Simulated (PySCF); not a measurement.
Ionising SiAt

PBE0; basis Si cc-pV(D+d)Z, At cc-pVDZ-PP with ECP60; scalar-relativistic core potentials; PySCF 2.14. Neutral (UKS): doublet (π ↑), Re = 2.551 Å, ωe = 333 cm⁻¹, De = 3.01 eV, HOMO -5.23 eV, LUMO -3.24 eV.

SiAt⁺ (UKS): singlet (closed shell), Re = 2.414 Å, ωe = 419 cm⁻¹. The energies at the minima are -551.82960 hartree for SiAt and -551.56534 for SiAt⁺.

Problem. Work out the adiabatic ionisation energy, without and with harmonic zero-point energies (1 hartree = 27.2114 eV, 1 eV = 8065.5 cm⁻¹), and the change of the bond length.

Solution. At PBE0: 0.26426 hartree = 7.191 eV between the minima; the zero-point term (419.0 − 333.0)/2 cm⁻¹ = +0.005 eV makes it 7.196 eV. Re changes by -13.7 pm against the neutral. The electron leaves a π orbital, and the shorter bond of the ion fits an antibonding orbital, or a change in how ionic the bond is.

These are scalar-relativistic numbers at best; spin–orbit coupling would shift them, the dissociation energy most. States were picked by a PBE0 search and need not be the measured ground states.
